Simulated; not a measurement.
CH₅FO₂Si, SMILES `OC[SiH](O)F`. Charge 0, multiplicity 1. All single points use the PBE0-D4/def2-TZVP geometry. It is one conformer, not always the lowest.

```xyz
10

O    -0.170   -1.431    0.889
C    -0.921   -0.359    0.306
Si    0.277    0.754   -0.610
O     1.476    1.212    0.394
F     0.865   -0.157   -1.792
H     0.135   -2.002    0.178
H    -1.385    0.180    1.137
H    -1.740   -0.732   -0.322
H    -0.284    1.976   -1.222
H     1.748    0.558    1.043
```

What is the dipole moment at PBE/def2-TZVPP? (An estimate is asked.)

The program gave: 1.31 D, with components (-1.01, -0.75, 0.37) D in this frame, pointing from negative to positive charge.

And with r2SCAN, B3LYP, ωB97M-V? (Best estimate.)

The calculation gave: r2SCAN 1.32 D, B3LYP 1.33 D, ωB97M-V 1.32 D.

Give the Mulliken charges with PBE, B3LYP, ωB97M-V in def2-TZVPP. (Estimate.)

The program gave:
```csv
atom,PBE,B3LYP,ωB97M-V
O1,-0.32,-0.36,-0.34
C2,-0.13,-0.11,-0.18
Si3,0.60,0.71,0.66
O4,-0.35,-0.39,-0.38
F5,-0.29,-0.34,-0.32
H6,0.20,0.20,0.19
H7,0.10,0.10,0.12
H8,0.09,0.09,0.11
H9,-0.10,-0.10,-0.06
H10,0.20,0.20,0.19
```

B3LYP here is the variant with VWN-RPA as its local correlation; programs differ in this.

Wall times of runs on this molecule (10 atoms): PBE0-D4/def2-TZVPP single point, 2.7 s; B97M-V/def2-TZVPP single point, 4 s; wB97M-V/def2-TZVPP single point, 11 s; PBE0-D4/def2-TZVP relaxation, 44 s; PBE0-D4/def2-TZVP vibrational analysis, 91 s. They ran on 4 threads of Arm Neoverse V1 (where recorded). Some hosts were shared, so the times are rough. The program was a development build.
